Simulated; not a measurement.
Nudged elastic band run: C2H6O3Si

input.yaml

```yaml
crystal:
  periodic: [false, false, false]
  atoms:
    - { symbol: O, position_ang: [0.179318, -0.459742, 2.143247] }
    - { symbol: C, position_ang: [1.179294, -1.037797, 1.649042] }
    - { symbol: O, position_ang: [1.292024, -1.338515, 0.287616] }
    - { symbol: Si, position_ang: [-0.157198, -0.834841, -0.563096] }
    - { symbol: C, position_ang: [-0.391719, 1.049647, -0.508644] }
    - { symbol: O, position_ang: [-1.317728, 1.412471, -1.602608] }
    - { symbol: H, position_ang: [2.095199, -1.383373, 2.198793] }
    - { symbol: H, position_ang: [0.114497, -1.26072, -1.91648] }
    - { symbol: H, position_ang: [-1.316298, -1.533622, -0.050402] }
    - { symbol: H, position_ang: [0.593981, 1.554327, -0.622237] }
    - { symbol: H, position_ang: [-0.785987, 1.349, 0.486311] }
    - { symbol: H, position_ang: [-1.408484, 2.428066, -1.467742] }
basis:
  gaussian: { orbitals: STO-3G }
hamiltonian:
  xc: b3lyp
neb:
  order_check: false
  images: 7
  f_tol: 0.05
  max_iterations: 60
  initial_path: idpp
  final_atoms:
    - { symbol: O, position_ang: [0.77441503, -2.62384195, 1.18732032] }
    - { symbol: C, position_ang: [1.32460618, -1.57572226, 1.60900164] }
    - { symbol: O, position_ang: [1.01714586, -0.30843104, 1.10481783] }
    - { symbol: Si, position_ang: [-0.20453154, -0.47039805, -0.14651785] }
    - { symbol: C, position_ang: [-0.46987762, 1.32800105, -0.6849909] }
    - { symbol: O, position_ang: [-1.47735352, 1.33621647, -1.76646836] }
    - { symbol: H, position_ang: [2.10626292, -1.49915562, 2.41086616] }
    - { symbol: H, position_ang: [0.28499124, -1.2619417, -1.25443852] }
    - { symbol: H, position_ang: [-1.42977949, -1.02309957, 0.38928367] }
    - { symbol: H, position_ang: [0.49604048, 1.7661625, -1.02138357] }
    - { symbol: H, position_ang: [-0.79889019, 1.93706501, 0.18615062] }
    - { symbol: H, position_ang: [-1.54613034, 2.34004615, -1.97984104] }
```

Run as:

```bash
$ dft run input.yaml --threads 1 --pin off --max-ram 2048MiB --backend cpu --events-out ev --progress --plain --runs-dir out
```

Output, in part (warnings, iteration lines, the closing report on the highest movable image, with atoms numbered from 0):

```
NEB end point (image 0): max|allowed force component| = 1.247e-2 eV/Å (the criterion of neb.relax_end_points is 1.000e-2)
NEB end point (image 8): max|allowed force component| = 1.046e-2 eV/Å (the criterion of neb.relax_end_points is 1.000e-2)
NEB iter   1: max|band force component| = 1.076e0 eV/Å  barrier→ = 0.3406 eV  barrier← = 0.3220 eV  Δτ_max = 0.1637 Å  (220 SCF iters)
NEB iter   2: max|band force component| = 1.578e0 eV/Å  barrier→ = 0.3905 eV  barrier← = 0.3719 eV  Δτ_max = 0.0871 Å  (201 SCF iters)
NEB iter   3: max|band force component| = 1.368e0 eV/Å  barrier→ = 0.1879 eV  barrier← = 0.1693 eV  Δτ_max = 0.0644 Å  (198 SCF iters)
NEB iter   4: max|band force component| = 8.336e-1 eV/Å  barrier→ = 0.1363 eV  barrier← = 0.1177 eV  Δτ_max = 0.0512 Å  (194 SCF iters)
NEB iter   5: max|band force component| = 4.223e-1 eV/Å  barrier→ = 0.1238 eV  barrier← = 0.1052 eV  CI = image 4  Δτ_max = 0.0429 Å  (204 SCF iters)
NEB iter   6: max|band force component| = 6.347e-2 eV/Å  barrier→ = 0.1234 eV  barrier← = 0.1048 eV  CI = image 4  Δτ_max = 0.0275 Å  (202 SCF iters)
NEB iter   7: max|band force component| = 5.706e-2 eV/Å  barrier→ = 0.1236 eV  barrier← = 0.1050 eV  CI = image 4  Δτ_max = 0.0195 Å  (199 SCF iters)
NEB iter   8: max|band force component| = 2.432e-2 eV/Å  barrier→ = 0.1237 eV  barrier← = 0.1051 eV  CI = image 4  Δτ_max = 0.0000 Å  (376 SCF iters)
Total energy: -15987.71131770 eV, -587.5375540655 hartree
Atom 0 at     0.005415    -1.971389     2.217138 Å, force    -0.001028     0.005242    -0.003804 eV/Å
Atom 1 at     1.080323    -1.527037     1.754024 Å, force     0.011389    -0.006849     0.008645 eV/Å
Atom 2 at     1.245812    -0.850960     0.536713 Å, force    -0.009558    -0.005050    -0.002953 eV/Å
Atom 3 at    -0.193388    -0.593269    -0.416589 Å, force     0.002085     0.005360     0.001267 eV/Å
Atom 4 at    -0.295295     1.284105    -0.679872 Å, force     0.000721    -0.004024    -0.001707 eV/Å
Atom 5 at    -1.348694     1.542491    -1.683528 Å, force    -0.002482     0.002260     0.003614 eV/Å
Atom 6 at     2.089683    -1.605405     2.245245 Å, force    -0.004075     0.001849     0.000427 eV/Å
Atom 7 at     0.040156    -1.263843    -1.677136 Å, force     0.001854     0.002452    -0.000176 eV/Å
Atom 8 at    -1.395227    -1.097297     0.209566 Å, force     0.001736    -0.001147    -0.001501 eV/Å
Atom 9 at     0.694397     1.668123    -1.013508 Å, force    -0.001608     0.000665    -0.001503 eV/Å
Atom 10 at    -0.515607     1.790292     0.286041 Å, force     0.001341    -0.000972     0.000157 eV/Å
Atom 11 at    -1.330676     2.569090    -1.744296 Å, force    -0.000375     0.000214    -0.002466 eV/Å
Dipole moment:     0.167476     0.347480    -0.125671 e Å
```

The run converged. A vibrational analysis at the climbing image gives one clearly imaginary mode, 63i cm⁻¹: a first-order saddle point. Limits of this set-up: minimal basis.

Final band (atoms are numbered from 1 in the order of the input):

```tsv
image	path coordinate (Å)	energy (eV)	dihedral C2–O3–Si4–H9 (°)
0	0.00	0.000	-61
1	0.51	0.022	-48
2	1.02	0.068	-33
3	1.53	0.107	-17
4	2.04	0.124	1
5	2.48	0.113	17
6	2.93	0.082	33
7	3.37	0.041	48
8	3.82	0.019	62
```

Run time: 2 min on 1 thread of Intel(R) Xeon(R) Platinum 8488C (Sapphire Rapids) (shared host), peak memory 0.13 GiB.
